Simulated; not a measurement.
Reactions of CH6BNO, SMILES `NCBO`.

Program: an electronic-structure code. Geometries: PBE0-D4/def2-TZVP. ΔE: electronic, gas phase. CCSD(T)/CBS adds triple-zeta CCSD(T) − MP2 to the extrapolated MP2 energy (def2 sets, frozen cores). This one scheme is used for every species. Each species was taken in one conformer, which may not be the lowest.

Order these by ΔE at CCSD(T)/CBS, lowest first. (An estimate is asked.)
A. `NCBO` + H–F → `OBCF` + NH₃
B. `NCBO` + H₂ → `CBO` + NH₃
C. `NCBO` + `CNC(C)C` → `CC(C)BO` + `CNCN`
D. `NCBO` + `COCO` → `OBOCO` + `CCN`
E. `NCBO` + `N[SiH3]` → `NCN[SiH3]` + `BO`
F. `NCBO` + HCl → `OBCl` + CH₃NH₂

D (-163.4 kJ/mol), B (-98.3 kJ/mol), F (-80.7 kJ/mol), C (+10.7 kJ/mol), A (+32.5 kJ/mol), E (+70.7 kJ/mol).

Largest T1 diagnostic: 0.014, for `BO`.

Wall times of runs on species here: PBE0-D4/def2-TZVP vibrational analysis (14 runs), 0.15 s to 3.5 min each. They ran on 2 to 4 threads of various AMD EPYC and Arm Neoverse processors (where recorded). Some shared hosts; development build.
